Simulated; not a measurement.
Results of a calculation; reference values are marked as such.
Ga IX, 23 electrons, occupied as [Ar] 3d5. Level of theory: scalar-relativistic Kohn-Sham, LDA (Slater exchange, Perdew-Wang correlation), spin-polarised, spherical densities, point nucleus; open shells are filled with parallel spins first (a radial shooting solver on a logarithmic mesh with Libxc functionals).

X-ray form factor f0, the Fourier transform of the density (f0(0) = 23):

sin(theta)/lambda (1/angstrom)  f0 (electrons)
0.05                                    22.883
0.1                                     22.538
0.15                                    21.982
0.2                                     21.241
0.25                                    20.348
0.3                                     19.340
0.4                                     17.133
0.5                                     14.903
0.6                                     12.859
0.8                                      9.711
1                                        7.790
1.25                                     6.469
1.5                                      5.647
2                                        4.293

Timing: the run behind this took 0.17 s on one thread (processor not recorded).
